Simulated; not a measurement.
Two members of one family (Series TiNMe22X2), computed with an electronic-structure code in the gas phase. The two geometries come from different levels. Binding counts from free atoms in the multiplicity of their measured ground term, without zero-point energy. Names give formal oxidation states. A dash marks a value that wasn't run or was left out as unsound. The structures are stationary points that may keep the symmetry of their start.

First: TiBr2(NMe2)2 (singlet, charge 0, PBE0-D4/def2-SVP geometry).

Cartesian coordinates in Å:
```
Ti -0.634 0.782 -0.685
Br -1.537 2.853 0.078
Br -1.314 0.240 -2.918
N -1.233 -0.551 0.436
C -2.669 -0.704 0.410
C -0.546 -1.440 1.331
H -2.960 -1.717 0.073
H -3.128 0.016 -0.289
H -3.111 -0.523 1.408
H 0.535 -1.253 1.306
H -0.893 -1.302 2.373
H -0.726 -2.500 1.063
N 1.198 0.759 -0.517
C 2.059 1.722 0.122
C 1.880 -0.353 -1.140
H 2.653 1.249 0.927
H 1.467 2.537 0.562
H 2.768 2.164 -0.602
H 1.157 -1.050 -1.594
H 2.557 -0.011 -1.944
H 2.479 -0.918 -0.401
```

```json
{"level": "PBE-D4/def2-SVP", "HOMO (eV)": "-5.59", "LUMO (eV)": "-2.88", "gap (eV)": "2.72", "binding per atom (eV)": "4.09"}
{"level": "PBE-D4/def2-TZVP", "HOMO (eV)": "-5.75", "LUMO (eV)": "-3.01", "gap (eV)": "2.73", "binding per atom (eV)": "–"}
{"level": "r2SCAN-D4/def2-TZVP", "HOMO (eV)": "-6.00", "LUMO (eV)": "-2.96", "gap (eV)": "3.04", "binding per atom (eV)": "–"}
{"level": "B3LYP-D4/6-31G", "HOMO (eV)": "-6.66", "LUMO (eV)": "-2.24", "gap (eV)": "4.42", "binding per atom (eV)": "3.86"}
{"level": "PBE0-D4/def2-TZVP", "HOMO (eV)": "-6.97", "LUMO (eV)": "-2.07", "gap (eV)": "4.90", "binding per atom (eV)": "3.93"}
```

Metal–donor distances: 2 × Br 2.38 to 2.40 Å, 2 × N 1.84 Å.

Second: Ti(OEt)2(NMe2)2 (singlet, charge 0, r2SCAN-D4/def2-SVP geometry).

Cartesian coordinates in Å:
```
Ti -0.2127 0.0399 -0.1881
O -0.2204 -0.1755 1.6013
C 0.3447 0.1552 2.8374
C 1.8096 0.5455 2.7166
H -0.2329 0.9847 3.2950
H 0.2371 -0.7124 3.5190
H 2.2313 0.7950 3.7042
H 2.3970 -0.2824 2.2875
H 1.9238 1.4180 2.0523
O -1.7500 0.7450 -0.8354
C -3.1165 0.9499 -0.6189
C -3.7282 -0.1649 0.2145
H -3.2722 1.9257 -0.1164
H -3.6280 1.0162 -1.5988
H -4.8028 0.0097 0.3861
H -3.6114 -1.1342 -0.2970
H -3.2237 -0.2324 1.1926
N 0.1522 -1.6551 -0.9523
C 0.6827 -2.8115 -0.2749
C -0.1611 -1.8788 -2.3448
H -0.0111 -3.6762 -0.3329
H 0.8533 -2.5872 0.7889
H 1.6469 -3.1427 -0.7164
H -0.5974 -0.9721 -2.7940
H 0.7429 -2.1452 -2.9327
H -0.8922 -2.7045 -2.4770
N 1.2226 1.1769 -0.7035
C 1.0209 2.6061 -0.6521
C 2.5486 0.7980 -1.1209
H 1.7029 3.1006 0.0727
H -0.0149 2.8433 -0.3564
H 1.1975 3.0838 -1.6399
H 2.6354 -0.2984 -1.1754
H 2.7993 1.2111 -2.1214
H 3.3266 1.1689 -0.4189
```

Task: Estimate the same table for the second.

Result: 
```
              level  HOMO (eV)  LUMO (eV)  gap (eV)  binding per atom (eV)
    PBE-D4/def2-SVP      -4.47      -1.43      3.04                   4.27
   PBE-D4/def2-TZVP      -4.62      -1.56      3.06                      –
r2SCAN-D4/def2-TZVP      -4.84      -1.46      3.37                      –
     B3LYP-D4/6-31G      -5.30      -0.53      4.77                   4.04
  PBE0-D4/def2-TZVP      -5.85      -0.58      5.28                   4.11
```

Metal–donor distances: 2 × O 1.80 to 1.81 Å, 2 × N 1.89 to 1.90 Å.

Run times: 23 timed runs behind this (inputs of 21 to 35 atoms) needed 6.5 s to 5.7 min of wall time each (median 27 s), on 4 threads of AMD EPYC 7B13 or Arm Neoverse V1. Among them: B3LYP-D4/6-31G single point (2 runs, 21 to 35 atoms), 7 to 8 s each; PBE-D4/def2-SVP single point (5 runs, 21 to 35 atoms), 6.5 to 17 s each; r2SCAN-D4/def2-TZVP single point (3 runs, 21 to 35 atoms), 22 to 87 s each; PBE-D4/def2-TZVP single point (5 runs, 21 to 35 atoms), 15 to 38 s each; PBE0-D4/def2-SVP relaxation (21 atoms), 2.3 min; r2SCAN-D4/def2-SVP relaxation (35 atoms), 3.8 min. Launch command: `dft run in.yaml --threads 4 --pin off --events-out ev --progress --plain --max-ram 6963MiB`. This isn't a like-for-like benchmark. The hosts were shared with other jobs. The program was a development build.
